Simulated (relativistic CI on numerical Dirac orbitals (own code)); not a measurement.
**Th15+: q coefficients and field-shift factors**

Method of calculation: Dirac-Coulomb-Breit CI, orbitals from a KLI potential per configuration, derivatives by finite differences, unscaled Slater integrals, QED left out (own radial code, finite nucleus).

CI space (outside the closed core [Kr] 4d10 4f14): 5s2 5p6 5d7, 5s2 5p6 5d6 5f, 5s2 5p5 5d8, 5s2 5p6 5d6 6s, 5s2 5p4 5d9, 5s2 5p6 5d5 6s2, 5s 5p6 5d8, 5s2 5p6 5d6 6d. Levels of other configurations are missing.

With x = (α/α₀)² − 1 an excitation energy changes as ω = ω₀ + qx; K = 2q/ω₀ is the relative enhancement. Terms are leading LS components, so labels can repeat. The field-shift factor is F = δν/δ⟨r²⟩ for the transition from the lowest level.

Lowest level 5s2 5p6 5d7 4F_9/2.

| Level | ω₀ (cm⁻¹) | q (cm⁻¹) | K | F (GHz/fm²) |
| --- | --- | --- | --- | --- |
| 5s2 5p6 5d7 2P_3/2 | 18320 | -716.2 | -0.0782 | -0.0865 |
| 5s2 5p6 5d7 2D_5/2 | 27588 | 4313 | 0.313 | 1.58 |
| 5s2 5p6 5d7 4F_7/2 | 55212 | 60280 | 2.18 | 6.65 |
| 5s2 5p6 5d7 4F_3/2 | 69582 | 60680 | 1.74 | 7.78 |
| 5s2 5p6 5d7 2G_9/2 | 70404 | 57100 | 1.62 | 6.63 |
| 5s2 5p6 5d7 4P_5/2 | 72774 | 62320 | 1.71 | 8.19 |
| 5s2 5p6 5d7 4P_1/2 | 76265 | 59500 | 1.56 | 6.62 |
| 5s2 5p6 5d7 2H_11/2 | 85493 | 58350 | 1.36 | 7.15 |
| 5s2 5p6 5d7 2G_7/2 | 91534 | 62670 | 1.37 | 8.27 |
| 5s2 5p6 5d7 2F_5/2 | 101157 | 55490 | 1.1 | 8.55 |
| 5s2 5p6 5d7 2D_3/2 | 123823 | 84920 | 1.37 | 12.1 |
| 5s2 5p6 5d7 4F_5/2 | 125217 | 116900 | 1.87 | 13.5 |
| 5s2 5p6 5d7 2D_3/2 | 132418 | 96380 | 1.46 | 11.7 |

At this charge energies of transitions that change n are usually good to better than 1 %, and those within a shell (Δn = 0) to a few per cent. Terms inside the open d or f shell come out 10 to 20 % too wide with unscaled integrals. Levels and lines within the n = 5 or 6 shells can be off by up to 10 % or somewhat more, and those that change n by about 2 %, since core polarisation is missing.
